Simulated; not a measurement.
Results of a calculation; reference values are marked as such.
All-electron atom: the erbium ion Er2+ in [Xe] 4f12 (the NIST ground configuration).

Level of theory: scalar-relativistic Kohn-Sham, exchange-only PBE, spin-unpolarised, spherical densities, point nucleus (a radial shooting solver on a logarithmic mesh with Libxc functionals).

Energy parts (eV):
total: -355973.60
kinetic: 386095.07
electron-nucleus: -872941.31
Hartree: 138311.17
exchange: -7438.53

Orbitals (lengths in bohr, moments of r in powers of bohr; <r^-3> diverges for s and p1/2):
orbital	occ.	eigenvalue (eV)	<r^-3>
1s	2	-57391.97	-
2s	2	-9652.589	-
2p	6	-8538.217	14320
3s	2	-2172.732	-
3p	6	-1833.841	3086
3d	10	-1409.953	409.6
4s	2	-438.9534	-
4p	6	-327.5337	696.1
4d	10	-178.3888	77.50
5s	2	-65.1022	-
5p	6	-39.5875	85.51
4f	12	-16.2409	10.58

The highest occupied level is 4f at -16.241 eV. The density falls to 0.001 e/bohr^3 at r = 3.38 bohr. For comparison, the ionisation energy in NIST's Atomic Spectra Database is 22.70 eV (semi-empirical). In exact Kohn-Sham theory the highest level is minus the ionisation energy, but local and semilocal functionals leave it too shallow, through self-interaction and a potential that decays too fast; potentials with the right tail come closer.

Beside tabulated values, note that spin-unpolarised runs miss the spin-polarisation part of the exchange energy of open shells.

The calculation behind this needed 0.13 s on one thread (processor not recorded).
